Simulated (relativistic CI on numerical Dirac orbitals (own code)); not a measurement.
## Sensitivity of the levels of Rf⁶⁹⁺ to α and to the nuclear radius

Method of calculation: Dirac-Coulomb-Breit CI, orbitals from a KLI potential per configuration, derivatives by finite differences, unscaled Slater integrals, QED left out (own radial code, finite nucleus).

Configuration list (outside the closed core [Ar] 3d10): 4s2.4p5, 4s2.4p4.4d, 4s.4p6, 4s2.4p4.4f, 4s.4p5.4d, 4s.4p5.4f. Double excitations out of closed p, d and f shells are left out; levels of such configurations are missing from the list, as are those of other unlisted configurations, and high levels can miss mixing partners.

With x = (α/α₀)² − 1 an excitation energy changes as ω = ω₀ + qx; K = 2q/ω₀ is the relative enhancement. Terms are leading LS components, so labels can repeat. The field-shift factor is F = δν/δ⟨r²⟩ for the transition from the lowest level.

Lowest level 4s2.4p5 2P°_3/2.

```
             Level  ω₀ (cm⁻¹)   q (cm⁻¹)      K  F (GHz/fm²)
 4s2.4p4.4d 2D_3/2    2122450     186300  0.176          212
 4s2.4p4.4d 4D_5/2    2169607     196800  0.181          212
 4s2.4p4.4d 4P_1/2    2175503     196500  0.181          177
 4s2.4p4.4d 2F_7/2    2183894     184700  0.169          206
 4s2.4p4.4d 2D_3/2    2305383     196200   0.17          215
 4s2.4p4.4d 2F_7/2    3057980   1.16e+06  0.759          357
 4s2.4p4.4d 4F_9/2    3067965  1.159e+06  0.755          354
 4s2.4p4.4d 2P_1/2    3139964  1.182e+06  0.753          231
 4s2.4p4.4d 2D_5/2    3249331  1.166e+06  0.718          374
 4s2.4p4.4d 2P_3/2    3332088  1.182e+06  0.709          359
 4s2.4p4.4d 2D_5/2    3377567  1.187e+06  0.703          339
   4s2.4p5 2P°_1/2    4872166  7.608e+06   3.12        -8460
4s2.4p4.4f 2F°_5/2    5575898    1.2e+06   0.43          464
```

At this charge energies of transitions that change n are usually good to better than 1 %, and those within a shell (Δn = 0) to a few per cent.
